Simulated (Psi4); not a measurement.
Here is a job for Psi4.
```
memory 2 GB

molecule mol {
0 1
Si   -0.000000    0.000000   -0.000000
H     0.856871    0.832074    0.840902
H    -0.856856   -0.827130    0.845780
H    -0.829613    0.854388   -0.845845
H     0.829598   -0.859332   -0.840837
}

set {
  basis aug-cc-pvdz
  reference rks
  scf_type pk
  puream true
  d_convergence 1e-8
  dft_radial_points 99
  dft_spherical_points 590
}

energy('wb97m-v')
print_variables()
```

Question: What does this run give for the total energy, number of basis functions?

Answer: 
- total energy: -291.8285 Eh
- number of basis functions: 63
